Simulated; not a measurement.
Reaction (substitution at a C–O bond): `CC(O)[SeH]` + H₂Te → `CC([SeH])[TeH]` + H₂O

Calculated with an electronic-structure code (gas phase, PBE0-D4/def2-TZVP geometries, no zero-point term in ΔE). CCSD(T)/CBS is the MP2 limit (def2-TZVPP, def2-QZVPP) plus CCSD(T) − MP2 in def2-TZVPP, frozen cores. This one scheme is used for every species. DFT in def2-TZVPP. B3LYP here is the variant with VWN-RPA as its local correlation; programs differ in this. def2 core potentials past Kr. For Se, Te outer-core shells are correlated without core-valence functions, which leaves a few kJ/mol of doubt a bond. Scalar relativity is left out up to krypton. One conformer a species, not always the lowest.

CCSD(T)/CBS gives -13.7 kcal/mol.

Another level gave -8.6 kcal/mol. Which?
A. B3LYP/def2-TZVPP
B. SCS-MP2/def2-TZVPP
C. PBE/def2-TZVPP
D. HF/def2-TZVPP

C. PBE -8.6, B3LYP -7.0, HF/def2-TZVPP -4.7, SCS-MP2/def2-TZVPP -13.1 kcal/mol.

Largest T1 diagnostic among the species: 0.010.

In def2-TZVPP, CCSD(T) changes the Hartree–Fock value by −6.5 kcal/mol (the triples alone add −1.1 kcal/mol) and MP2 changes it by −10.7 kcal/mol. The D4 term adds −2.8 kcal/mol with B3LYP and −1.5 kcal/mol with PBE0; it sums over pairs of atoms, weighted by their polarisabilities, and B3LYP, whose exchange is more repulsive, gets the larger term.

CCSD(T)/CBS has its own doubt, a few kJ/mol and more with outer-core shells, so smaller differences from it don't rank the levels.

Wall-clock times of runs on species here (3 to 10 atoms): PBE0-D4/def2-TZVPP single point (4 runs), 0.2 to 8.5 s each; CCSD(T)/def2-TZVPP single point (4 runs), 0.3 s to 5.9 min each. They ran on 2 to 4 threads of AMD EPYC 7R43 or Arm Neoverse V2 (where recorded). Some hosts were shared, and the program was a development build.
